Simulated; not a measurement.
C₂₃⁻. The state is a doublet with charge -1. Geometry r2SCAN-D4/def2-SVP, basis def2-TZVP.

```xyz
23

C     1.892    1.974    2.087
C    -0.857    4.100   -1.041
C     0.077   -2.315    0.871
C    -1.820   -0.489   -1.830
C     1.265   -0.432    1.458
C    -1.483   -2.980   -1.344
C     1.544   -3.135    1.554
C     0.285    3.590   -0.392
C     0.570    1.022   -0.430
C     0.307   -3.736    0.992
C    -1.535    3.138   -1.663
C     0.615    2.228   -0.661
C    -1.067   -4.033   -0.787
C     1.609    3.225    1.670
C    -2.149    2.079   -2.062
C    -0.295   -4.634    0.154
C    -1.194   -1.581   -1.229
C     1.023   -1.814    1.819
C     0.540   -0.220    0.199
C     1.811    0.721    2.035
C    -1.977    0.755   -1.991
C    -0.184   -1.377   -0.199
C     1.024    3.915    0.791
```

```
run  HOMO (eV)  LUMO (eV)
  A      -2.62      -1.02
  B      -1.89      -1.51
  C      -2.79      -0.69
  D      -2.05      -1.20
```

B3LYP takes the VWN-RPA correlation. Single mean-field runs in def2-TZVP are fitted with def2-universal-jkfit. Another isomer (doublet) lies 1.06 eV lower at PBE0-D4/def2-TZVP; other spin states weren't run for this one.

HOMO and LUMO are taken over both spins.

Problem. The runs used B3LYP, PBE, PBE0, r2SCAN. Estimate which is which.

Solution. A B3LYP (20 % exact exchange); B PBE (0 % exact exchange); C PBE0 (25 % exact exchange); D r2SCAN (0 % exact exchange). Exact exchange lowers occupied and raises empty levels; among semilocal functionals meta-GGAs tend to open the gap a little, and such runs are hard to tell apart. The gap grows from 0.38 eV (PBE) to 2.10 eV (PBE0).

Time and hardware: 4 timed runs behind this (inputs of 23 atoms) needed 9 to 14 s of wall time each, on one NVIDIA H100 GPU, with 2 threads of AMD EPYC 7R13. For example: PBE0-D4/def2-TZVP single point, 10 s; r2SCAN-D4/def2-TZVP single point, 14 s. Launch command: `dft run in.yaml --threads 2 --pin off --events-out ev --progress --plain --max-ram 22528MiB --backend cuda --devices 0, --max-vram 18GiB`. Each time covers all that its run computed. The hosts and some GPUs were shared, and the program was a development build.
